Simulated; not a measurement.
Consider the ligand exchange at a Ga–C bond: `CO[CH2][GaH2]` + H₂Se → `[GaH2][SeH]` + dimethyl ether.

Gas-phase electronic energies from the program, PBE0-D4/def2-TZVP geometries. CBS: MP2 limit from def2 TZ/QZ plus the TZ coupled-cluster correction, frozen cores. Functionals use def2-TZVPP. For Ga, Se outer-core shells are correlated without core-valence functions, which leaves a few kJ/mol of doubt a bond. Scalar relativity is left out up to krypton. One conformer a species, not always the lowest.

`CO[CH2][GaH2]`:

Z-matrix (Å, degrees):
```
C
O 1 1.403
H 1 1.091 2 107.8
H 1 1.098 2 111.1 3 119.6
H 1 1.099 2 111.1 3 -119.5
C 2 1.419 1 113.1 3 179.9
Ga 6 1.992 2 99.8 1 180.0
H 6 1.099 2 110.7 1 59.7
H 6 1.099 2 110.7 1 -59.7
H 7 1.571 6 119.6 2 85.6
H 7 1.571 6 119.9 2 -90.2
```

H₂Se:

Z-matrix (Å, degrees):
```
Se
H 1 1.467
H 1 1.467 2 91.2
```

`[GaH2][SeH]`:

Z-matrix (Å, degrees):
```
Ga
Se 1 2.322
H 1 1.560 2 118.4
H 1 1.560 2 115.1 3 -180.0
H 2 1.468 1 93.6 3 -0.0
```

`COC`:

Cartesian coordinates in Å:
```
C 0.292 -1.095 0.255
O 0.475 -0.068 -0.677
C -0.236 1.087 -0.334
H 0.637 -0.798 1.256
H 0.874 -1.954 -0.079
H -0.765 -1.388 0.330
H 0.086 1.486 0.638
H -0.044 1.835 -1.104
H -1.318 0.896 -0.286
```

```json
{"level": "ωB97X-V", "ΔE (kJ/mol)": "-144.4"}
{"level": "revPBE", "ΔE (kJ/mol)": "-149.2"}
{"level": "r2SCAN0", "ΔE (kJ/mol)": "-155.7"}
{"level": "LC-ωPBE", "ΔE (kJ/mol)": "-143.9"}
```

**Question.** What does CCSD(T)/CBS give? (An estimate is asked.)

**Answer.** The program gave: -146.5 kJ/mol. The listed levels differ from it by 2.1, -2.7, -9.2, 2.6 kJ/mol.

Largest T1 diagnostic among the species: 0.012.

Leaving LDA and LC-ωPBE aside and taking each functional with its dispersion term where it has one, the values, not all of them listed here, spread over 11.4 kJ/mol, from r2SCAN0-D4 to BLYP-D4. From BLYP to BHLYP (50 % exact exchange), in def2-TZVPP and without D4, ΔE moves by −6.7 kJ/mol.

CCSD(T)/CBS has its own doubt, a few kJ/mol and more with outer-core shells, so smaller differences from it don't rank the levels.

Wall times of runs on species here (3 to 11 atoms): LC-wPBE/def2-TZVPP single point (3 runs), 0.72 to 2.7 s each; BLYP-D4/def2-TZVPP single point (4 runs), 0.5 to 1.9 s each; r2SCAN0-D4/def2-TZVPP single point (4 runs), 1.3 to 4.9 s each; wB97X-V/def2-TZVPP single point (4 runs), 1.3 to 8 s each; CCSD(T)/def2-TZVPP single point (4 runs), 1.4 s to 2.7 min each; PBE0-D4/def2-TZVP vibrational analysis (4 runs), 4.5 s to 2.3 min each. They ran on 2 to 4 threads of AMD EPYC 7R13 or Arm Neoverse V1 (where recorded). Some hosts were shared, and the program was a development build.
